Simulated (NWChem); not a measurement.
|  | SMILES | formula | geometry optimised at |
|---|---|---|---|
| A | [OH][Ga]([NH2])[CH3] | CH6GaNO | PBE0/def2-SVP |
| B | [CH3][In]([NH2])[OH] | CH6InNO | PBE0/def2-SVP |
| C | [OH][Sc]([OH])[F] | ScH2O2F | PBE0/def2-SVP |
| D | [OH][Bi]([F])[OH] | BiH2O2F | PBE0/def2-SVP |

Q: Rank by static isotropic polarisability, lowest first, as NWChem gives it at PBE0/def2-SVPD; def2 core potentials past Kr. Flexible species stand in one conformer each, which need not be the lowest.

A: C (38.6 bohr³), D (50.7 bohr³), A (53.4 bohr³), B (62.5 bohr³)
